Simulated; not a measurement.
Correlation energies from several functionals, in hartree. Species: Mt4+ [Rn] 5f14 6d5; Am2+ [Rn] 5f7; Br31+ [He] 2s2. Calculated with a radial shooting solver on a logarithmic mesh with Libxc functionals: non-relativistic Kohn-Sham, r2SCAN, spin-polarised, spherical densities, point nucleus; meta-GGA in the generalised Kohn-Sham scheme. Every spin shell is full or empty, so the densities are truly spherical. Functionals are evaluated on that one density, not self-consistently.

functional,Mt4+,Am2+,Br31+
PW92,-11.601,-9.9569,-0.47995
VWN5,-11.647,-9.9965,-0.48169
Wigner,-5.6427,-4.9723,-0.22140
Chachiyo,-11.485,-9.8467,-0.47623
PBEsol,-7.7956,-6.6270,-0.14147
P86,-7.8370,-6.6582,-0.30067
revTPSS,-7.0543,-5.9834,-0.11731
SCAN,-7.0509,-5.9901,-0.12029

Cost: 3 timed runs behind this took 0.12 to 0.46 s of wall time each, on one thread (processor not recorded).
